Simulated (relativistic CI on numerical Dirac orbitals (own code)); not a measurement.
**Line list: Electric-dipole lines, Hs59+**

Calculated at this level of theory: Dirac-Coulomb-Breit CI, KLI orbitals optimised for each configuration, model QED (radiative potential, 1s self-energy scaled to tabulated hydrogen-like ionisation energies), unscaled Slater integrals (own radial code, finite nucleus).

Configuration list (outside the closed core [Ar] 3d10): 4s2 4p6 4d10 4f3, 4s2 4p6 4d9 4f4, 4s2 4p5 4d10 4f4, 4s2 4p6 4d10 4f2 5s, 4s2 4p6 4d10 4f2 5p, 4s2 4p6 4d10 4f 5s2, 4s 4p6 4d10 4f4, 4s2 4p6 4d9 4f3 5s, 4s2 4p6 4d10 4f 5s 5p, 4s2 4p6 4d10 4f2 5d, 4s2 4p6 4d9 4f2 5s2, 4s2 4p6 4d10 4f2 6s, 4s 4p6 4d10 4f2 5s2. Levels of other configurations are missing.

```
λ vac (nm)                           Lower                          Upper   A (s⁻¹)  E lower (eV)  E upper (eV)
    2.6661    4s2 4p6 4d10 4f3 4I°_9/2 [1]  4s2 4p6 4d9 4f4 2I_11/2 [198]  7.38e+10         0.000       465.044
    2.6772    4s2 4p6 4d10 4f3 4I°_9/2 [1]  4s2 4p6 4d9 4f4 4G_11/2 [188]  3.53e+10         0.000       463.114
    2.6866    4s2 4p6 4d10 4f3 4I°_9/2 [1]   4s2 4p6 4d9 4f4 2G_9/2 [176]  1.39e+10         0.000       461.491
    2.6878    4s2 4p6 4d10 4f3 4I°_9/2 [1]  4s2 4p6 4d9 4f4 4H_11/2 [175]  2.89e+10         0.000       461.287
    2.6942    4s2 4p6 4d10 4f3 4I°_9/2 [1]  4s2 4p6 4d9 4f4 4G_11/2 [170]  9.18e+10         0.000       460.191
    2.7000    4s2 4p6 4d10 4f3 4I°_9/2 [1]   4s2 4p6 4d9 4f4 4G_7/2 [161]  1.02e+10         0.000       459.201
    2.7186    4s2 4p6 4d10 4f3 4I°_9/2 [1]   4s2 4p6 4d9 4f4 4H_9/2 [148]  3.05e+11         0.000       456.058
    2.7225    4s2 4p6 4d10 4f3 4I°_9/2 [1]  4s2 4p6 4d9 4f4 4G_11/2 [146]  1.91e+10         0.000       455.398
    2.7230    4s2 4p6 4d10 4f3 4I°_9/2 [1]   4s2 4p6 4d9 4f4 4I_9/2 [145]  1.97e+12         0.000       455.323
    2.7291    4s2 4p6 4d10 4f3 2D°_3/2 [2]   4s2 4p6 4d9 4f4 4G_5/2 [195]  2.25e+11        10.115       464.411
    2.7303    4s2 4p6 4d10 4f3 2D°_3/2 [2]   4s2 4p6 4d9 4f4 4G_5/2 [193]  1.13e+12        10.115       464.224
    2.7312    4s2 4p6 4d10 4f3 2D°_3/2 [2]   4s2 4p6 4d9 4f4 4D_1/2 [192]  1.56e+12        10.115       464.077
    2.7337    4s2 4p6 4d10 4f3 4I°_9/2 [1]   4s2 4p6 4d9 4f4 4H_9/2 [136]  3.17e+10         0.000       453.536
    2.7392    4s2 4p6 4d10 4f3 4I°_9/2 [1]  4s2 4p6 4d9 4f4 2H_11/2 [133]  5.71e+10         0.000       452.631
    2.7495    4s2 4p6 4d10 4f3 4I°_9/2 [1]   4s2 4p6 4d9 4f4 4H_7/2 [130]  1.27e+12         0.000       450.928
    2.7577    4s2 4p6 4d10 4f3 4I°_9/2 [1]   4s2 4p6 4d9 4f4 2F_7/2 [128]  1.55e+11         0.000       449.593
    2.7597    4s2 4p6 4d10 4f3 2D°_3/2 [2]   4s2 4p6 4d9 4f4 4P_5/2 [163]  4.88e+10        10.115       459.386
    2.7601    4s2 4p6 4d10 4f3 2D°_3/2 [2]   4s2 4p6 4d9 4f4 2D_3/2 [162]  1.49e+11        10.115       459.321
    2.7640    4s2 4p6 4d10 4f3 2D°_3/2 [2]   4s2 4p6 4d9 4f4 4F_3/2 [160]  7.64e+11        10.115       458.680
    2.7694    4s2 4p6 4d10 4f3 2F°_5/2 [3]   4s2 4p6 4d9 4f4 4G_5/2 [195]  8.44e+10        16.718       464.411
    2.7706    4s2 4p6 4d10 4f3 2F°_5/2 [3]   4s2 4p6 4d9 4f4 4G_5/2 [193]  4.25e+11        16.718       464.224
    2.7739    4s2 4p6 4d10 4f3 2D°_3/2 [2]   4s2 4p6 4d9 4f4 6P_3/2 [154]  3.24e+10        10.115       457.083
    2.7772    4s2 4p6 4d10 4f3 4I°_9/2 [1]   4s2 4p6 4d9 4f4 2G_9/2 [125]  5.07e+10         0.000       446.438
    2.7806    4s2 4p6 4d10 4f3 4I°_9/2 [1]   4s2 4p6 4d9 4f4 4F_7/2 [124]  6.43e+10         0.000       445.893
    2.7856    4s2 4p6 4d10 4f3 2D°_3/2 [2]   4s2 4p6 4d9 4f4 2F_5/2 [144]  1.20e+11        10.115       455.207
    2.7873    4s2 4p6 4d10 4f3 2D°_3/2 [2]   4s2 4p6 4d9 4f4 4P_1/2 [141]  1.72e+11        10.115       454.932
    2.7981    4s2 4p6 4d10 4f3 2F°_5/2 [3]   4s2 4p6 4d9 4f4 4G_7/2 [167]  1.65e+10        16.718       459.821
    2.8013    4s2 4p6 4d10 4f3 2F°_5/2 [3]   4s2 4p6 4d9 4f4 2D_3/2 [162]  5.84e+10        16.718       459.321
    2.8053    4s2 4p6 4d10 4f3 2F°_5/2 [3]   4s2 4p6 4d9 4f4 4F_3/2 [160]  3.47e+11        16.718       458.680
    2.8122    4s2 4p6 4d10 4f3 4I°_9/2 [1]   4s2 4p6 4d9 4f4 2G_9/2 [115]  1.43e+10         0.000       440.873
    2.8153    4s2 4p6 4d10 4f3 2D°_3/2 [2]   4s2 4p6 4d9 4f4 4D_3/2 [129]  8.97e+10        10.115       450.504
    2.8554    4s2 4p6 4d10 4f3 2F°_5/2 [3]   4s2 4p6 4d9 4f4 4H_7/2 [130]  5.62e+10        16.718       450.928
    2.8567    4s2 4p6 4d10 4f3 2D°_3/2 [2]   4s2 4p6 4d9 4f4 4D_1/2 [119]  4.66e+10        10.115       444.127
    2.8582    4s2 4p6 4d10 4f3 2F°_5/2 [3]   4s2 4p6 4d9 4f4 4D_3/2 [129]  3.92e+10        16.718       450.504
    2.8642    4s2 4p6 4d10 4f3 2F°_5/2 [3]   4s2 4p6 4d9 4f4 2F_7/2 [128]  2.53e+10        16.718       449.593
    2.8955    4s2 4p6 4d10 4f3 2D°_3/2 [2]   4s2 4p6 4d9 4f4 2F_5/2 [113]  1.47e+10        10.115       438.318
    2.8997   4s2 4p6 4d10 4f3 4I°_11/2 [4]  4s2 4p6 4d9 4f4 4I_13/2 [177]  9.53e+09        34.092       461.662
    2.9316    4s2 4p6 4d10 4f3 2F°_5/2 [3]   4s2 4p6 4d9 4f4 2F_7/2 [114]  1.35e+10        16.718       439.645
    2.9368    4s2 4p6 4d10 4f3 2G°_9/2 [5]  4s2 4p6 4d9 4f4 4H_11/2 [175]  1.83e+10        39.110       461.287
    2.9666  4s2 4p6 4d10 4f3 2L°_15/2 [10]  4s2 4p6 4d9 4f4 4K_17/2 [199]  1.45e+10        47.262       465.195
    2.9796   4s2 4p6 4d10 4f3 4G°_7/2 [11]   4s2 4p6 4d9 4f4 4F_9/2 [196]  1.54e+10        48.388       464.505
    3.2006   4s2 4p6 4d10 4f3 4I°_11/2 [4]   4s2 4p6 4d9 4f4 2I_13/2 [65]  6.32e+09        34.092       421.474
    3.2363  4s2 4p6 4d10 4f3 4I°_13/2 [18]  4s2 4p6 4d9 4f4 4I_15/2 [142]  1.10e+10        71.997       455.102
    3.2512    4s2 4p6 4d10 4f3 4I°_9/2 [1]    4s2 4p6 4d9 4f4 4H_9/2 [42]  7.12e+09         0.000       381.347
    3.3048  4s2 4p6 4d10 4f3 2L°_15/2 [10]   4s2 4p6 4d9 4f4 4L_17/2 [67]  7.73e+09        47.262       422.426
```

Terms are leading LS components. Brackets give the number of a level in order of energy, since labels repeat. The list gives strong lines, with weight on those to low levels, without lines whose two gauges differ by over a factor of 2.5, among the lowest 200 of 2977 levels, so that lines to higher ones, which can be the strongest, are missing. Levels whose partners in the same complex of configurations lie outside the list can be far off, and so can their lines. Rates are taken at the computed energies, electric ones in the length gauge.

At this charge energies of transitions that change n are usually good to better than 1 %, and those within a shell (Δn = 0) to a few per cent.

LS names give the leading component of a level, which can be under half, so a name can repeat, a term be missing and a line seem to break the LS rules.

The calculation behind this needed 2.1 s (wall time) on one thread (processor not recorded).
